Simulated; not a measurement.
Consider the substitution at a C–N bond: `CCNC(C)(C)C` + `C[N](C)[Hf]([OH])([Cl])[N](C)C` → `CC[O][Hf]([Cl])([N](C)C)[N](C)C` + `CC(C)(C)N`.

Gas-phase electronic energies from the program, PBE0-D4/def2-TZVP geometries. CCSD(T)/CBS adds triple-zeta CCSD(T) − MP2 to the extrapolated MP2 energy (def2 sets, frozen cores). Functionals use def2-TZVPP. B3LYP here is the variant with VWN-RPA as its local correlation; programs differ in this. HSE06 is defined as in plane-wave codes. def2 core potentials past Kr. For Hf outer-core shells are correlated without core-valence functions, which leaves a few kJ/mol of doubt a bond. One conformer a species, not always the lowest.

| level | ΔE (kJ/mol) |
| --- | --- |
| B97M-V | -9.9 |
| HSE06-D4 | -5.9 |
| B3LYP | -13.1 |
| HSE06 | -7.3 |
| BHLYP | -11.6 |
| CAM-B3LYP | -9.9 |
| CCSD/def2-TZVPP | -8.9 |
| CCSD/CBS(def2) | -5.1 |

Problem. What does CCSD(T)/CBS give? (An estimate is asked.)

Solution. Computed: -4.7 kJ/mol. The listed levels differ from it by -5.2, -1.2, -8.4, -2.6, -6.9, -5.2, -4.2, -0.4 kJ/mol.

Largest T1 diagnostic among the species: 0.014.

From BLYP to BHLYP (50 % exact exchange), in def2-TZVPP and without D4, ΔE moves by +4.1 kJ/mol. At CCSD(T), def2-SVP lies −10.4 kJ/mol from the extrapolated value and def2-TZVPP −3.9 kJ/mol. The D4 term adds +3.8 kJ/mol with B3LYP and +1.7 kJ/mol with PBE0; it sums over pairs of atoms, weighted by their polarisabilities, and B3LYP, whose exchange is more repulsive, gets the larger term.

CCSD(T)/CBS has its own doubt, a few kJ/mol and more with outer-core shells, so smaller differences from it don't rank the levels.

Wall-clock times of runs on species here (16 to 28 atoms): PBE0-D4/def2-TZVPP single point (4 runs), 2.4 to 6.5 s each on 3 to 11 threads, plus one NVIDIA H100 GPU for 3 of the runs; PBE0-D4/def2-TZVP vibrational analysis, 5.1 min on 4 threads. The processor was AMD EPYC 7R13 (where recorded). Some hosts and some GPUs were shared, and the program was a development build.
